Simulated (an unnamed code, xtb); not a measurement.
Saddle height: GFN2-xTB against PBE0 for 9 period-3 main-group species (kcal/mol; each level at its own relaxed geometries; xtb for GFN2-xTB; the unnamed code for the rest; where no basis is named, def2-TZVP; DFT functionals carry a dispersion term only where D3 is named).

```json
[
 {"species": "SiH2(Me)2 (SMILES C[SiH2]C), singlet", "quantity": "Cs saddle (; mode on H atoms) above the C2v minimum", "GFN2-xTB": "0.8", "PBE": "1.4", "PBE0": "1.5", "GFN2-xTB − PBE0": "-0.6"},
 {"species": "Si(Me)4 (SMILES C[Si](C)(C)C), singlet", "quantity": "C3v saddle (one methyl eclipsed; mode on H atoms) above the Td minimum", "GFN2-xTB": "0.6", "PBE": "1.3", "PBE0": "1.4", "GFN2-xTB − PBE0": "-0.8"},
 {"species": "SiF2Cl2, singlet", "quantity": "C2v saddle (square planar, trans Cl/F, Cl/F; mode on F atoms) above the C2v minimum", "GFN2-xTB": "32.4", "PBE": "56.0", "PBE0": "60.3", "GFN2-xTB − PBE0": "-27.9"},
 {"species": "SiF3(OH), singlet", "quantity": "Cs saddle (tetrahedral; mode on H atoms) above the Cs minimum", "GFN2-xTB": "0.3", "PBE": "0.3", "PBE0": "0.3", "GFN2-xTB − PBE0": "0.0"},
 {"species": "trisilane (SMILES [SiH3][SiH2][SiH3]), singlet", "quantity": "Cs saddle (; mode on H atoms) above the C2v minimum", "GFN2-xTB": "0.1", "PBE": "0.9", "PBE0": "0.9", "GFN2-xTB − PBE0": "-0.8"},
 {"species": "SiF2(CH3)2, singlet", "quantity": "Cs saddle (tetrahedral; mode on H atoms) above the C2v minimum", "GFN2-xTB": "0.3", "PBE": "1.0", "PBE0": "1.1", "GFN2-xTB − PBE0": "-0.8"},
 {"species": "tetrasilane (SMILES [SiH3][SiH2][SiH2][SiH3]), singlet", "quantity": "Cs saddle (; mode on H atoms) above the C2h minimum", "GFN2-xTB": "0.1", "PBE": "0.9", "PBE0": "1.0", "GFN2-xTB − PBE0": "-0.9"},
 {"species": "neopentasilane (SMILES [SiH3][Si]([SiH3])([SiH3])[SiH3]), singlet", "quantity": "saddle (tetrahedral Si skeleton; mode on H atoms) above the Td minimum", "GFN2-xTB": "0.2", "PBE": "0.7", "PBE0": "0.7", "GFN2-xTB − PBE0": "-0.5"},
 {"species": "S(SiH3)2, singlet", "quantity": "Cs saddle (bent, 98°; mode on H atoms) above the C2v minimum", "GFN2-xTB": "0.7", "PBE": "0.5", "PBE0": "0.4", "GFN2-xTB − PBE0": "+0.2"}
]
```

Over these rows GFN2-xTB lies above PBE0 in 1 and below it in 7. Mean signed difference -3.56 kcal/mol (median -0.77), mean absolute 3.61 kcal/mol. Range: -27.9 (SiF2Cl2, singlet) to +0.2 (S(SiH3)2, singlet); nearest: SiF3(OH), singlet.

Energies are electronic, between relaxed structures, without zero-point terms. PBE0 is itself an approximate functional, so these are differences between two approximations. How the rows were picked: each rests on the lowest structure that PBE0 found for a species, and only if it has the bonds drawn (isomer and cluster sets apart). 18 such values of this class stand on points that pass the checks (modes over 15 cm⁻¹, clear bonding, no singlet with degenerate open orbitals and, where defined, T1 under 0.022 for singlets or 0.03 for open shells and <S²> within 0.1 of the pure value); species with a large T1 in CCSD(T) are not taken. For 9 of them GFN2-xTB reaches like points (same bonds, angles within 12°, torsions within 30°, angle sums at three-coordinate atoms within 8°) that pass too; the other 9 are left out, so the spread may be understated. All of them are shown. Differences are taken before rounding.
